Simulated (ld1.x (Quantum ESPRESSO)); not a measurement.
Logarithmic derivatives: hafnium (Hf), ultrasoft

hafnium (Hf), ultrasoft, made with ld1.x (Quantum ESPRESSO) 7.5 (PBEsol, scalar-relativistic). Core [Xe] 4f14, reference 5d2 6s2 6p0. Waves: 6s (bound): rcut 2.50, rcutus 3.15 bohr; 6s channel at 3.5 Ry: rcut 2.50, rcutus 3.15 bohr; 6p (bound, empty): rcut 3.50, rcutus 4.05 bohr; 6p channel at 1.4 Ry: rcut 3.50, rcutus 4.05 bohr; 5d (bound): rcut 1.40, rcutus 1.65 bohr; 5d channel at 3.4 Ry: rcut 1.40, rcutus 1.65 bohr. Local part: all-electron potential smoothed inside 1.30 bohr (lloc = -1). Core correction: Bessel-smoothed model core inside 1.28 bohr. Augmentation charge: built from norm-conserving waves at rcut, not smoothed further.

The phase is arctan(r·u′/u) with u = r·R(r), unwrapped; energies in Ry, scanned from -2 to 5 Ry. A pole is an energy at which the radial function vanishes at the test radius. The pseudo phase is shifted by a multiple of π to meet the all-electron one at the reference energy, and phase errors are pseudo minus all-electron; the curves can meet again beyond the range given. Levels narrower than the energy grid can be missing from the lists of poles.

Task: For each channel, where are the poles, and over which energies does the pseudopotential scatter like the atom?

Result:

```
channel  radius (bohr)  reference energy (Ry)  poles, all-electron  poles, pseudo  unbroken range about the reference energy with phases within 0.05 rad  phase error 1 Ry above the reference energy (rad)
      s           4.39                  -0.38          -0.07, 2.65    -0.06, 2.85                                                              below 0.8                                             +0.014
      p           4.39                  -0.10           0.57, 3.53     0.58, 1.44                                                              below 0.8                                             -0.173
      d           4.39                  -0.20          -0.10, 1.80    -0.10, 1.80                                                        the whole range                                             -0.000
```

The ghost test of this file was not conclusive. Its overlap operator is not positive definite in a basis up to 400 Ry (lowest eigenvalue s -0.31, p -0.47), so the file is unfit for use: the generalised eigenproblem breaks down once the basis is large enough, and its test numbers describe a broken file.

Phases in the s channel:

| E (Ry) | all-electron | pseudo |
| --- | --- | --- |
| -2.00 | 1.389 | 1.389 |
| -1.52 | 1.349 | 1.349 |
| -1.04 | 1.258 | 1.258 |
| -0.56 | 0.538 | 0.539 |
| -0.08 | -1.562 | -1.561 |
| 0.40 | -1.772 | -1.767 |
| 0.88 | -2.175 | -2.116 |
| 1.36 | -4.164 | -4.022 |
| 1.84 | -4.562 | -4.527 |
| 2.32 | -4.668 | -4.646 |
| 2.80 | -4.729 | -4.707 |
| 3.28 | -4.784 | -4.755 |
| 3.76 | -4.861 | -4.808 |
| 4.24 | -5.080 | -4.902 |
| 4.72 | -7.016 | -5.299 |

Time and hardware: the run behind this took 1.8 s (wall time) on one thread (processor not recorded).
